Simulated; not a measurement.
# Cost against result

Saddle point of C3H9Al, closed shell (CH₅Al ([CH3][AlH2]) + C₂H₄ (C=C) → C₃H₉Al ([CH3][CH2][CH2][AlH2]); bonds formed: Al1–C5, C2–C6; bonds broken: Al1–C2), PBE0-D4/def2-TZVP structure:

```xyz
13
angstrom
Al -0.9083 -0.8197 -0.3037
C 0.8435 -0.7542 0.9553
H -0.4786 -1.9712 -1.3075
H -2.1480 -0.8773 0.6873
C -0.6352 1.0427 -1.0784
C 0.3697 1.0293 -0.0675
H 0.3411 -1.6180 1.4157
H 1.1647 -0.1327 1.7851
H 1.7030 -1.1212 0.3990
H -0.3100 0.9932 -2.1114
H -1.5195 1.6398 -0.8849
H 1.4157 1.0383 -0.3475
H 0.1616 1.5509 0.8583
```

Barriers are electronic and count from the start structure reached by relaxing down the imaginary mode.

Program: an electronic-structure code. Basis: as named in each row. Cores are frozen in the correlated methods. B3LYP uses VWN-RPA correlation. Extrapolation: Hartree–Fock as exp(−7.88 √X), correlation as X^−2.97.

Times are rough, for one single point on 4 threads of a shared host (Arm Neoverse V2).

The estimate by CCSD(T) at an estimated basis limit (MP2 extrapolated from triple and quadruple zeta, plus CCSD(T) − MP2 in triple zeta) is 27.03 kcal/mol.

```
      method       basis  time (s)  barrier (kcal/mol)  method less estimate
          HF      STO-3G   under 1               38.74                 11.71
      PBE-D4      STO-3G   under 1               16.53                -10.50
       SPW92    def2-SVP   under 1               14.94                -12.09
    B3LYP-D4       6-31G   under 1               29.34                  2.31
      PBE-D4    def2-SVP   under 1               19.81                 -7.22
     PBE0-D4    def2-SVP   under 1               22.04                 -4.99
       SPW92  def2-TZVPP         1               16.02                -11.01
      PBE-D4  def2-TZVPP         2               20.63                 -6.40
     BLYP-D4  def2-TZVPP         2               24.93                 -2.10
    B3LYP-D4  def2-TZVPP         3               26.30                 -0.73
    BHLYP-D4  def2-TZVPP         3               29.19                  2.16
     PBE0-D4  def2-TZVPP         3               22.70                 -4.33
CAM-B3LYP-D4  def2-TZVPP         3               27.14                  0.11
     wB97M-V    def2-SVP         4               25.12                 -1.91
     CCSD(T)    def2-SVP         4               28.33                  1.30
   r2SCAN-D4  def2-TZVPP         4               21.57                 -5.46
  r2SCAN0-D4  def2-TZVPP         4               23.37                 -3.66
      B2PLYP  def2-TZVPP         6               26.48                 -0.55
    PBE-QIDH  def2-TZVPP         6               24.32                 -2.71
  RPA on PBE  def2-TZVPP         6               25.31                 -1.72
     wB97X-V  def2-TZVPP         8               26.09                 -0.94
     wB97M-V  def2-TZVPP         8               26.33                 -0.70
      B97M-V  def2-TZVPP        10               24.22                 -2.81
         MP2  def2-QZVPP        28               25.86                 -1.17
     CCSD(T)  def2-TZVPP       120               27.04                  0.01
```

All methods are single points on the PBE0-D4 structures.

The T1 diagnostic stays at or below 0.015.

Labels in which every atom is bracketed show which atoms are joined, not bond orders.
